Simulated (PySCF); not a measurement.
## Basis and Hamiltonian dependence of the ionisation energy of Po²⁺

Po²⁺ [Xe] 4f14 5d10 6s2 6p2 (3P) → Po³⁺ [Xe] 4f14 5d10 6s2 6p1 (2P). Calculated with PySCF 2.14 from differences of total energies of unrestricted determinants, without spin-orbit coupling. Values in eV.

| basis | Hamiltonian | functions | UHF | LDA | PBE0 | MP2 (valence) | CCSD(T) (valence) | CCSD(T) (valence and next inner shell) |
| --- | --- | --- | --- | --- | --- | --- | --- | --- |
| cc-pVDZ-PP with ECP60MDF | ECP | 23 | 25.551 | n/a | n/a | 25.727 | 25.760 | n/a |
| aug-cc-pVDZ-PP with ECP60MDF | ECP | 32 | 25.567 | 26.333 | 26.162 | 25.745 | 25.778 | n/a |
| aug-cc-pwCVDZ-PP with ECP60MDF | ECP | 48 | 25.566 | 26.328 | 26.155 | 25.776 | n/a | 25.904 |
| aug-cc-pVTZ-PP with ECP60MDF | ECP | 55 | 25.601 | 26.366 | 26.185 | 25.877 | 25.927 | n/a |
| def2-TZVPPD with the def2 core potential (60 electrons) | ECP | 59 | 25.603 | 26.368 | 26.185 | 25.880 | 25.931 | 26.052 |
| aug-cc-pVTZ-PP with one added diffuse shell each of d, f type with ECP60MDF | ECP | 67 | 25.601 | 26.366 | 26.185 | 25.877 | 25.928 | n/a |
| x2c-TZVPPall | spin-free X2C | 83 | 25.652 | 26.433 | 26.246 | 25.919 | 25.968 | 26.094 |
| def2-QZVPPD with the def2 core potential (60 electrons) | ECP | 91 | 25.602 | 26.359 | 26.181 | 25.918 | 25.967 | n/a |
| aug-cc-pVQZ-PP with ECP60MDF | ECP | 92 | 25.603 | 26.360 | 26.182 | 25.919 | 25.967 | n/a |
| ANO-RCC-VTZP | spin-free X2C | 93 | 25.674 | 26.449 | 26.252 | 25.966 | 26.016 | 26.226 |
| aug-cc-pVQZ-DK3 | spin-free X2C | 118 | 25.628 | n/a | n/a | 25.940 | 25.988 | n/a |
| x2c-QZVPPall | spin-free X2C | 142 | 25.629 | 26.397 | 26.206 | 25.940 | n/a | n/a |
| aug-cc-pwCVQZ-PP with ECP60MDF | ECP | 169 | 25.599 | 26.355 | 26.179 | 25.925 | n/a | n/a |

Q: Estimate the row for def2-TZVP with the def2 core potential (60 electrons) (ECP, 50 functions).

A: From the rows with the same Hamiltonian and similar size; the calculation gives UHF 25.60; MP2 (valence) 25.88; CCSD(T) (valence) 25.93 (eV).

Extrapolation of CCSD(T) (valence) from aug-cc-pVTZ-PP with ECP60MDF and aug-cc-pVQZ-PP with ECP60MDF: the correlation parts are 0.327 and 0.364 eV; with the X⁻³ form and unrounded values, (4³ × 0.364 − 3³ × 0.327)/(4³ − 3³) = 0.392 eV, and adding the Hartree-Fock value 25.603 eV of the larger basis gives 25.995 eV.

Frozen in the all-electron rows: valence: [Xe] 4f14 5d10; valence and next inner shell: [Kr] 4d10 4f14; with a core potential, the same shells as far as they lie outside it.

Spin-orbit coupling is strong in these open shells (close to jj coupling), so the scalar numbers refer to model states.

Between the lowest levels the reference is 27.3 ± 0.7 eV (semi-empirical (NIST evaluation); NIST Atomic Spectra Database, ionization energies); it includes spin-orbit coupling, which these numbers lack.
